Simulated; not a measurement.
A set of 12 reactions (redistribution), with CCSD(T)/CBS values in kJ/mol:

```tsv
reaction	ΔE
`[NH2][Al]([NH2])[Br]` + `C[O][Ga]([OH])[SH]` → `C[O][Al]([NH2])[NH2]` + `[OH][Ga]([SH])[Br]`	-26.8
`[SH][GeH2][Cl]` + `BB[SiH2]O` → `O[SiH2][GeH2][SH]` + `BBCl`	-13.1
`NB[SiH2]O` + `[NH2][Ga]([Cl])[Br]` → `NB[SiH2]N` + `[OH][Ga]([Cl])[Br]`	36.4
`O[SiH2][TeH]` + `[NH2][GeH2][CH2]O` → `[NH2][GeH2][SiH2]O` + `OC[TeH]`	70.6
`[SH][Ga]([Cl])[Cl]` + `[SiH3]I` → `[SH][GaH][Cl]` + `Cl[SiH2]I`	16.8
`[CH3][InH][CH2]F` + `[CH3][Zr]([F])([F])[F]` → `F[CH2][InH][F]` + `[CH3][Zr]([CH3])([F])[F]`	126.2
`[Cl][SnH2][GeH3]` + `F[Si](F)(Cl)I` → `[Cl][SnH2][I]` + `F[Si](F)(Cl)[GeH3]`	-1.7
`[F][GeH2][CH2][SiH3]` + `FB[O][InH2]` → `[F][GeH2][InH2]` + `FBOC[SiH3]`	138.8
`C[O][GaH2]` + `C[O][GeH]([SH])[Cl]` → `C[O][GaH][O]C` + `[SH][GeH2][Cl]`	-18.1
`B[SiH](C)[SiH3]` + `CC(C)[SiH3]` → `BC(C)C` + `C[SiH]([SiH3])[SiH3]`	-29.2
`OB(O)S` + `C[CH2][In]([OH])[Cl]` → `CCB(O)S` + `[OH][In]([OH])[Cl]`	77.6
`C[SiH](C)[AlH2]` + `BO[SiH3]` → `C[SiH]([AlH2])O[SiH3]` + `BC`	28.6
```

Isolated molecules relaxed with PBE0-D4/def2-TZVP; ΔE leaves out vibrations. CBS: MP2 limit from def2 TZ/QZ plus the TZ coupled-cluster correction, frozen cores. This one scheme is used for every species. Functionals use def2-TZVPP. def2 core potentials past Kr. For Br, Ga, Ge, I, In, Sn, Te, Zr outer-core shells are correlated without core-valence functions, which leaves a few kJ/mol of doubt a bond. Scalar relativity is left out up to krypton. One conformer a species, not always the lowest. Close contacts that the SMILES don't draw, and that count in the energies: H···B 1.34 Å in `BB[SiH2]O`.

**Question.** Give the mean, mean absolute and largest difference (level minus CCSD(T)/CBS, kJ/mol) for: PBE-D4, r2SCAN-D4, PBE0-D4, ωB97X-V, ωB97M-V, B2PLYP, PBE, PBE0, HF/def2-TZVPP, MP2/def2-TZVPP, SCS-MP2/def2-TZVPP, MP2/def2-QZVPP, HF/CBS(def2), CCSD/CBS(def2). (Best estimate.)

**Answer.** The calculation gave: 
| level | mean | mean absolute | largest |
| --- | --- | --- | --- |
| PBE-D4 | -2.4 | 7.5 | -28.1 |
| r2SCAN-D4 | -0.6 | 3.6 | 13.1 |
| PBE0-D4 | -1.7 | 5.2 | -24.9 |
| ωB97X-V | -2.0 | 3.7 | -14.2 |
| ωB97M-V | 0.0 | 3.5 | -13.9 |
| B2PLYP | -2.2 | 3.8 | -14.1 |
| PBE | -2.9 | 7.6 | -30.7 |
| PBE0 | -2.1 | 5.5 | -27.1 |
| HF/def2-TZVPP | -8.2 | 13.9 | -75.0 |
| MP2/def2-TZVPP | 4.5 | 4.9 | 11.2 |
| SCS-MP2/def2-TZVPP | 1.3 | 3.4 | -9.2 |
| MP2/def2-QZVPP | 3.8 | 4.0 | 11.2 |
| HF/CBS(def2) | -8.6 | 13.6 | -73.4 |
| CCSD/CBS(def2) | -1.5 | 2.5 | -12.2 |

The largest T1 diagnostic in the set is 0.017, for `[CH3][Zr]([F])([F])[F]` (customary mark 0.02).

CCSD(T)/CBS is a level of theory with its own doubt, and the functionals carry their triple-zeta basis error, so these figures describe this set and don't rank the functionals.

Wall-clock times of runs on species here (5 to 14 atoms): PBE-D4/def2-TZVPP single point (47 runs), 0.85 to 5.5 s each on 2 to 4 threads; r2SCAN-D4/def2-TZVPP single point (47 runs), 1.4 to 9.5 s each on 2 to 4 threads; B97M-V/def2-TZVPP single point (37 runs), 2.6 to 19 s each on 2 to 4 threads; CCSD(T)/def2-QZVPP single point (4 runs), 6.5 to 27 s each on one NVIDIA H100 GPU, with 2 threads; PBE0-D4/def2-TZVP relaxation (47 runs), 8 s to 2.6 min each on 2 to 4 threads, plus one NVIDIA H100 GPU for 2 of the runs; PBE0-D4/def2-TZVP vibrational analysis (37 runs), 22 s to 5.3 min each on 2 to 4 threads. They ran on various AMD EPYC, Arm Neoverse and Intel Xeon processors (where recorded). Some hosts and some GPUs were shared, and the program was a development build.
